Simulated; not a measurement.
Kinetic energies: the exact non-interacting value of the Kohn-Sham orbitals and orbital-free approximations, in hartree. Species: Tl2+ [Xe] 4f14 5d10 6s1; Te4+ [Kr] 4d10 5s2; Mn13+ [Ne] 3s2. All-electron calculation, non-relativistic Kohn-Sham, exchange-only LDA, spin-polarised, spherical densities, point nucleus. Program: a radial shooting solver on a logarithmic mesh with Libxc functionals. Every spin shell is full or empty, so the densities are truly spherical. Functionals are evaluated on that one density, not self-consistently.

functional         Tl2+     Te4+    Mn13+
exact           18947.7  6600.46  1073.76
Thomas-Fermi      18076   6254.6   1000.1
von Weizsacker   6676.4   2708.0   615.20
TF + vW           24753   8962.6   1615.3
TF + vW/9         18818   6555.5   1068.4
TF + vW/5         19411   6796.2   1123.1
LC94              18951   6604.5   1076.0
APBEK             18956   6607.9   1077.2
revAPBEK          18981   6619.4   1080.7
Perdew 92         18819   6556.1   1068.6
Thakkar           18799   6561.4   1072.9
Pearson           18789   6540.1   1059.1
LKT               21946   7847.6   1380.8
PG1               21284   7579.6   1321.7
DePristo-Kress    18909   6593.4   1075.0
Ernzerhof         18857   6573.5   1074.8

Time and hardware: 3 timed runs behind this took 0.09 to 0.26 s of wall time each, on one thread (processor not recorded).
